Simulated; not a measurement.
Two structures of C2H7AlClN, singlet, reached by relaxing down either side of one saddle point (PBE0-D4/def2-TZVP). Energies are electronic, without zero-point energy. Program: an electronic-structure code. Basis: def2-TZVPP and def2-QZVPP. Cores are frozen in the correlated methods. Extrapolation: Hartree–Fock as exp(−7.88 √X), correlation as X^−2.97. First:

| atom | x (Å) | y (Å) | z (Å) |
| --- | --- | --- | --- |
| Al1 | 0.5667 | 0.2940 | 0.4918 |
| C2 | 1.6273 | 1.7757 | -0.1668 |
| N3 | -0.7125 | -0.4719 | -0.4467 |
| C4 | -1.5810 | -1.5753 | -0.0924 |
| H5 | -0.9043 | -0.1229 | -1.3743 |
| Cl6 | 0.8991 | -0.4973 | 2.4173 |
| H7 | 2.6906 | 1.5202 | -0.1744 |
| H8 | 1.5162 | 2.6512 | 0.4792 |
| H9 | 1.3427 | 2.0666 | -1.1809 |
| H10 | -2.6387 | -1.2874 | -0.0955 |
| H11 | -1.4645 | -2.4284 | -0.7709 |
| H12 | -1.3419 | -1.9247 | 0.9137 |

Second:

```
12
angstrom
Al 0.3438 -0.4442 1.3849
C 1.3812 1.7982 -0.6331
N -0.8412 -1.3031 0.6974
C -1.8244 -1.7659 -0.2034
H 0.6046 1.0334 -0.7468
Cl 1.7732 0.2411 2.7055
H 2.3514 1.3327 -0.4594
H 1.1403 2.4654 0.1947
H 1.4181 2.3728 -1.5587
H -2.5646 -0.9963 -0.4615
H -1.3979 -2.1274 -1.1492
H -2.3848 -2.6068 0.2296
```

Question: Which bonds change from the first to the second?

Answer: C₂H₇AlClN ([CH3][NH][Al]([CH3])[Cl]) → CH₃AlClN ([CH3][N][Al][Cl]) + CH₄; bonds formed: C2–H5; bonds broken: Al1–C2, N3–H5.

Question: Give the saddle point's structure and its height above each. (An estimate is asked for; the value comes from the calculation.)

Answer: The calculation gives: 76.37 kcal/mol above the first and 8.48 kcal/mol above the second (CCSD(T) at an estimated basis limit (MP2 extrapolated from triple and quadruple zeta, plus CCSD(T) − MP2 in triple zeta)).
```tsv
atom	x (Å)	y (Å)	z (Å)
Al1	0.5689	-0.0258	1.0696
C2	1.1972	1.4543	-0.3809
N3	-0.5901	-0.6200	0.0185
C4	-1.6419	-1.5246	-0.2967
H5	0.2811	0.6006	-0.5384
Cl6	1.7396	0.1954	2.7902
H7	2.2450	1.1425	-0.3720
H8	1.0504	2.3019	0.2942
H9	0.9989	1.8287	-1.3887
H10	-2.5878	-0.9959	-0.4795
H11	-1.4190	-2.0962	-1.2085
H12	-1.8424	-2.2608	0.4922
```

T1 diagnostic: at most 0.018. The end structure is not quite a true minimum (one mode of 37i cm⁻¹).

Labels in which every atom is bracketed show which atoms are joined, not bond orders.

For scale, one of the runs: CCSD(T)/def2-TZVPP, 275 basis functions, launched by `dft run in.yaml --threads 8 --pin off --events-out ev --progress --plain --max-ram 19148MiB`. Hardware: 8 CPU threads of an Arm Neoverse V1, shared host. Wall time 2.2 min; peak host memory 7.2 GiB.
